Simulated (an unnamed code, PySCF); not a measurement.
Molecule: C₃H₂O, charge 0, multiplicity 1. 
Structure (B3LYP-D3(BJ)/def2-TZVP (unnamed code) minimum search):
```xyz
6

C     -1.8242    -0.0073    -0.0665
C     -0.5456     0.3188    -0.0300
C      0.6946    -0.0373     0.0266
O      1.8528    -0.1694     0.0731
H     -2.6022     0.7497    -0.1187
H     -2.1688    -1.0398    -0.0467
```

Property: vertical electron affinity (to the doublet state of charge -1; a negative value means that the extra electron is unbound and the number depends on the basis; each state is the SCF solution reached for its spin; for the singlet the Hartree-Fock reference is unstable and T1 is 0.018), in eV. Correlated levels leave the core frozen unless marked. UHF or UKS for open shells. No spin-orbit coupling. Non-relativistic. Anions need diffuse functions: aug- sets have them; def2-D sets add few. 

```csv
level,program,vertical electron affinity (eV)
PBE0/def2-TZVPD,unnamed code,0.62
BHLYP/def2-TZVPD,unnamed code,0.58
M06-2X/def2-TZVPD,PySCF,0.60
MP2/aug-cc-pVDZ,unnamed code,0.15
RI-MP2/aug-cc-pVQZ,unnamed code,0.32
CCSD(T)/aug-cc-pVDZ,unnamed code,0.26
```
